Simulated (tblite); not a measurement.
Level: GFN2-xTB in tblite, geometry and Hessian alike; calculated harmonic values, unscaled, isolated species. Against measured fundamentals such values can be off by several per cent, at times by over 20. Modes of hydrogen on phosphorus and silicon can be 10 to 20 % off. One conformer each. Open shells enter through the occupations alone, without spin polarisation, and single modes of such species can be off by tens of per cent. Thermal functions are those of the rigid rotor and harmonic oscillator, without mixing of conformers.

Problem. Order these by their heat capacity Cp at 200 K, highest first (J/(mol K)).
A. `C1=CCC=CP1(=O)P`
B. `CO[Si@@H](P)CCl`
C. `N#C/[C]=C\OCC#N` [radical]
D. `[SiH3]/C=P\N1CCCC1`
E. `[SiH3][C@@H]([SiH2]C)[SiH2]C[SiH3]`
F. `COC(F)(F)C(F)F`

Solution. E (169.6), D (119.1), B (117.1), A (109.9), F (100.3), C (98.4).

```
                           SMILES  atoms  mass (u)  symmetry number  modes under 300 cm⁻¹  ZPE (kJ/mol)  S translation (J/(mol K))  S rotation  S vibration  S spin      S     Cp
C[SiH2][C@H]([SiH3])[SiH2]C[SiH3]     23    164.03                1                    12         422.3                      164.2       123.6        139.1     0.0  426.9  169.6
               [SiH3]/C=P\N1CCCC1     20    145.05                1                     8         413.1                      162.6       119.2         90.3     0.0  372.1  119.1
                  CO[Si@@H](P)CCl     14    141.98                1                     9         249.8                      162.4       117.9         96.5     0.0  376.8  117.1
                  O=P1(P)C=CCC=C1     16    146.01                1                     6         299.2                      162.7       116.8         62.3     0.0  341.7  109.9
                   COC(F)(F)C(F)F     12    132.02                1                     6         192.6                      161.5       112.9         63.3     0.0  337.7  100.3
                  N#C/[C]=C\OCC#N     11    107.02                1                     6         174.9                      158.8       115.0         71.4     5.8  351.0   98.4
```

Entropies and Cp are for 200 K and 1 bar.

Cost: 4 of the runs behind this (GFN2-xTB harmonic vibrations; inputs of 11 to 23 atoms) took 0.25 to 2.4 s of wall time each, on one thread of various AMD EPYC and Arm Neoverse processors. The hosts were shared with other jobs, which can slow a run.
